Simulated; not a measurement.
Values are calculated unless marked as measured or tabulated.
Q: These are the eigenvalues of the occupied orbitals of an atom or ion with whole-number occupations (eV). Level of theory: scalar-relativistic Kohn-Sham, SCAN, spin-polarised, spherical densities, finite nucleus; meta-GGA in the generalised Kohn-Sham scheme; Fermi nuclear charge, rms radius of each element as measured or else 0.836 A^(1/3) + 0.57 fm (a radial shooting solver on a logarithmic mesh with Libxc functionals).

1s up: -93622.70
1s down: -93622.69
2s up: -17177.84
2s down: -17177.70
2p up: -14697.67
2p down: -14697.53
3s up: -4407.809
3s down: -4407.749
3p up: -3697.958
3p down: -3697.880
3d up: -2994.185
3d down: -2994.046
4s up: -1256.317
4s down: -1256.072
4p up: -1022.201
4p down: -1021.958
4d up: -756.8728
4d down: -756.5641
4f up: -466.5036
4f down: -466.1306
5s up: -451.2630
5s down: -449.7828
5p up: -378.4675
5p down: -376.7936
5d up: -290.8057

Which element is it, and in what charge state? The configuration may be excited. Open shells, if any, are filled with parallel spins first.

A: Z = 84, polonium, charge +15: Po15+ in [Xe] 4f14 5d1. The list shows which subshells hold electrons but not how many an open one holds; the 1s level, -3440.6 hartree, gives Z - s = 83.0 by -(Z - s)^2/2, which with screening and relativity narrows Z to a few neighbours, and the depths of the outer levels then fix element, charge and occupations together.

Time and hardware: the calculation behind this took 0.34 s of wall time on one thread (processor not recorded).
